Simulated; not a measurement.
Values are calculated unless marked as measured or tabulated.
Species: Mt. Configuration: [Rn] 5f14 6d7 7s2 (a chosen configuration; the ground configuration is not known).

Code: a radial shooting solver on a logarithmic mesh with Libxc functionals. Model: Dirac Kohn-Sham, Wu-Cohen GGA, spin-unpolarised, spherical densities, point nucleus; open shells fill j = l - 1/2 first.

Energy parts (eV):
part                       energy
total                 -1199074.93
kinetic                1693468.51
electron-nucleus      -3305590.93
Hartree                 431132.27
exchange-correlation    -18084.78

Orbitals (lengths in bohr, moments of r in powers of bohr; r(max) is where P^2 peaks):
orbital	occ.	eigenvalue (eV)	r(max)	small-component weight
1s1/2	2	-178921.3	0.005605	1.94e-01
2s1/2	2	-35871.80	0.03629	4.76e-02
2p1/2	2	-34717.86	0.02420	4.77e-02
2p3/2	4	-25380.09	0.03572	3.67e-02
3s1/2	2	-9523.832	0.1042	1.66e-02
3p1/2	2	-9011.542	0.09537	1.66e-02
3p3/2	4	-6766.822	0.1178	1.33e-02
3d3/2	4	-6036.211	0.08924	1.32e-02
3d5/2	6	-5641.611	0.09477	1.25e-02
4s1/2	2	-2670.759	0.2310	6.42e-03
4p1/2	2	-2431.631	0.2260	6.31e-03
4p3/2	4	-1799.318	0.2673	5.04e-03
4d3/2	4	-1447.175	0.2534	4.81e-03
4d5/2	6	-1342.706	0.2641	4.55e-03
4f5/2	6	-879.6797	0.2168	4.19e-03
4f7/2	8	-849.3125	0.2214	4.08e-03
5s1/2	2	-668.3021	0.4625	2.38e-03
5p1/2	2	-565.2134	0.4689	2.26e-03
5p3/2	4	-388.4144	0.5477	1.75e-03
5d3/2	4	-243.9747	0.5691	1.51e-03
5d5/2	6	-218.7229	0.5918	1.41e-03
5f5/2	6	-51.2965	0.6495	9.67e-04
5f7/2	8	-46.3885	0.6628	9.26e-04
6s1/2	2	-111.6515	0.9314	6.65e-04
6p1/2	2	-76.8473	0.9876	5.67e-04
6p3/2	4	-43.2676	1.190	3.75e-04
6d3/2	4	-7.0300	1.489	1.83e-04
6d5/2	3	-4.8600	1.592	1.52e-04
7s1/2	2	-8.1383	2.276	8.68e-05

The highest occupied level is 6d5/2 at -4.860 eV. Summed over all electrons, <r^2> = 81.72 bohr^2, which gives a Langevin (diamagnetic) susceptibility term of -64.7 x 10^-6 cm^3/mol.

Cost: the run behind this needed 0.18 s of wall time on one thread (processor not recorded).
